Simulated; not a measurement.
An input meant for Be9O9H26 (charge 0, singlet; atoms displaced at random, 0.03 Å in each coordinate; with a point charge).

```yaml
crystal:
  periodic: [false, false, false]
  atoms:
    - {symbol: Be, position_ang: [-1.549189, -2.051808, -0.698978]}
    - {symbol: Be, position_ang: [-1.821767, 0.569195, -1.963742]}
    - {symbol: Be, position_ang: [-1.624314, 0.284872, 0.729299]}
    - {symbol: Be, position_ang: [0.779896, -1.610057, -2.441509]}
    - {symbol: Be, position_ang: [-0.050293, -1.972116, 1.586009]}
    - {symbol: Be, position_ang: [0.485084, -0.014685, -0.230159]}
    - {symbol: Be, position_ang: [0.568277, 1.971869, 1.956323]}
    - {symbol: Be, position_ang: [1.824714, 0.149181, 2.481077]}
    - {symbol: Be, position_ang: [-0.262981, 0.421745, 3.499802]}
    - {symbol: O, position_ang: [-2.406117, -0.894234, -1.527354]}
    - {symbol: O, position_ang: [-0.318298, -2.566471, -1.742462]}
    - {symbol: O, position_ang: [-0.660693, -0.367708, -3.165993]}
    - {symbol: O, position_ang: [-0.605839, -0.999709, 0.518028]}
    - {symbol: O, position_ang: [-0.889722, 1.036720, -0.687208]}
    - {symbol: O, position_ang: [-0.932824, 1.200417, 2.122907]}
    - {symbol: O, position_ang: [1.308934, -0.548809, -1.370031]}
    - {symbol: O, position_ang: [0.587380, -0.952289, 2.852585]}
    - {symbol: O, position_ang: [1.315322, 0.842502, 0.987358]}
    - {symbol: H, position_ang: [-2.216912, -2.990890, -0.031768]}
    - {symbol: H, position_ang: [-2.332855, 1.572497, -2.624402]}
    - {symbol: H, position_ang: [-3.006695, 0.382080, 0.900262]}
    - {symbol: H, position_ang: [-2.110658, 3.709305, 0.887066]}
    - {symbol: H, position_ang: [1.602559, -2.051064, -3.483752]}
    - {symbol: H, position_ang: [0.310928, -3.269132, 1.752569]}
    - {symbol: H, position_ang: [3.390226, -2.074655, 0.717697]}
    - {symbol: H, position_ang: [-0.367794, 4.016661, -1.542590]}
    - {symbol: H, position_ang: [0.625918, 3.292952, 1.698886]}
    - {symbol: H, position_ang: [4.228990, -0.276799, -2.438315]}
    - {symbol: H, position_ang: [3.218780, -0.077642, 2.754841]}
    - {symbol: H, position_ang: [-0.757686, 0.395638, 4.684246]}
    - {symbol: H, position_ang: [1.062842, 1.332439, 3.297307]}
    - {symbol: H, position_ang: [-3.298757, -0.883506, -1.193052]}
    - {symbol: H, position_ang: [-2.762364, 3.338958, 0.903783]}
    - {symbol: H, position_ang: [-0.268097, -3.530327, -1.766851]}
    - {symbol: H, position_ang: [2.857996, -2.309931, 0.273465]}
    - {symbol: H, position_ang: [-1.305121, -1.042643, -3.499194]}
    - {symbol: H, position_ang: [-0.338209, 0.119811, -3.964546]}
    - {symbol: H, position_ang: [-0.913428, 3.566933, -1.940278]}
    - {symbol: H, position_ang: [-0.763158, 2.064691, -0.740791]}
    - {symbol: H, position_ang: [-1.707205, 1.742066, 2.411134]}
    - {symbol: H, position_ang: [3.828008, -0.741081, -2.780255]}
    - {symbol: H, position_ang: [2.289045, -0.344518, -1.565025]}
    - {symbol: H, position_ang: [0.811478, -1.504664, 3.510470]}
    - {symbol: H, position_ang: [2.205803, 1.248531, 0.593957]}
basis:
  gaussian: {orbitals: STO-3G, point_charges: [{charge: 0.50, position_ang: [8.687, -0.535, 0.662]}]}
hamiltonian: {xc: {name: TPSS}, dispersion: d4}
scf: {lower_state_search: light}
output: {forces: true}
```

```sh
$ dft run in.yaml --threads 2 --pin off --events-out ev --progress --plain --max-ram 22528MiB --backend cuda --devices 0, --max-vram 18GiB
```

Output, abridged:

```
Error: YAML parse error: error: line 50 column 19: hamiltonian.xc: no functional is named "TPSS"; the names, which are not case-sensitive, are SVWN5, SPW92, PBE, PBE0, PBEsol, revPBE, revPBE0, RPBE, rPW86-PBE, HSE06, wPBEh, LC-wPBE, HISS, HF, BLYP, B3LYP, B3LYP5, BHLYP, CAM-B3LYP, r2SCAN, r2SCANh, r2SCAN0, r2SCAN50, B97, wB97, wB97X, wB97X-V, B97M-V, wB97M-V, B2PLYP, B2GP-PLYP, PBE0-DH, PBE-QIDH
48 | basis:
49 |   gaussian: {orbitals: STO-3G, point_charges: [{charge: 0.50, position_ang: [8.687,…
50 | hamiltonian: {xc: {name: TPSS}, dispersion: d4}
51 | scf: {lower_state_search: light}
52 | output: {forces: true}
```

What is wrong with this run?

The method's name isn't one that the program takes here. The program refused the input.

The calculation behind this (44 atoms in its input) lasted 0.05 s of wall time on one NVIDIA H100 GPU, with 2 threads of AMD EPYC 7R13. The host and GPU were shared, so the time is rough. The program was a development build.
